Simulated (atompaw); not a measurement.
**Varying the PAW (atompaw) potential for einsteinium (Es)**

Base potential:

Es, PAW, made with atompaw 4.2.0.5 (PBEsol, scalar-relativistic). Core [Rn] 5f10, reference 6d1 7s2 7p0. Waves: 7s (bound): rc 3.00 bohr; 7s channel at -0.05 Ry: rc 3.00 bohr; 7p (bound, empty): rc 3.00 bohr; 7p channel at 1.1 Ry: rc 3.00 bohr; 6d (bound): rc 2.80 bohr; 6d channel at 2.1 Ry: rc 3.00 bohr. Local part: ultrasoft scheme with l = 3 at 0 Ry, radius 2.65 bohr. Core correction: smooth core density matched at 1.60 bohr. Augmentation charge: sinc compensation charge, radius 2.55 bohr; PAW radius 3.00 bohr; waves and projectors: custom polynom2 7 10 vanderbiltortho.

Cutoffs, loose and tight: the cutoffs (Ry, on a coarse ladder) from which the occupation-weighted sum of valence levels, in a spherical-Bessel basis at the reference potential, stays within 10 and 1 mRy of its value at 400 Ry. They see the waves, projectors and local potential, not the compensation charge or the core. A dash means not determined.

A true bound ghost makes a file unfit for plane-wave use even where its test errors are small: the radial tests pick states by their node count and pass the ghost by.

Cutoffs are not given where the Bessel-basis levels miss the radial ones by over 6 mRy, ghosts where they miss by over 20 mRy; a channel whose overlap is not positive is not tested.

```tsv
change	outcome	cutoff, loose	cutoff, tight	bound ghosts
base	generated	12 Ry	25 Ry	p
functional PBE	generated	12 Ry	25 Ry	p
local potential ultrasoft scheme with l = 3 at 0 Ry, radius 1.38 bohr	failed: atompaw: The overlap operator has at least one negative eigenvalue!	–	–	–
augmentation sinc compensation charge, radius 2.55 bohr; PAW radius 3.00 bohr; waves and projectors: custom rrkj gramschmidtortho	failed: atompaw: The overlap operator has at least one negative eigenvalue!	–	–	–
waves 7s (bound); 7s channel at -0.05 Ry; 7p (bound); 7p channel at 1.1 Ry; 6d (bound); 6d channel at 2.1 Ry; augmentation sinc compensation charge, radius 2.55 bohr; PAW radius 3.00 bohr; waves and projectors: bloechl	failed: atompaw: terminating projector 1000	–	–	–
core correction smooth core density matched at 2.66 bohr	generated	12 Ry	25 Ry	p
```

Task: What comes out with this change to the base: core [Xe] 4f14, valence charge 31; reference 5d10 5f11 6s2 6p6 6d0 7s1 7p0; waves now 6s (bound): rc 1.90 bohr; 7s (bound): rc 2.10 bohr; 6p (bound): rc 2.00 bohr; 7p (bound): rc 3.00 bohr; 5d (bound): rc 1.35 bohr; 6d (bound): rc 3.00 bohr; 5f (bound): rc 1.00 bohr; 5f channel at -0.25 Ry: rc 1.00 bohr; local potential ultrasoft scheme with l = 4 at 0 Ry, radius 2.70 bohr; core correction smooth core density matched at 2.45 bohr; augmentation sinc compensation charge, radius 2.45 bohr; PAW radius 3.00 bohr; waves and projectors: custom polynom2 7 10 vanderbiltortho?

Result: outcome: generated; bound ghosts: not determined.

Time and hardware: 7 timed runs behind this (3 unconverged or failed) lasted 11 to 14 s of wall time each (median 13 s), on one thread (processor not recorded).
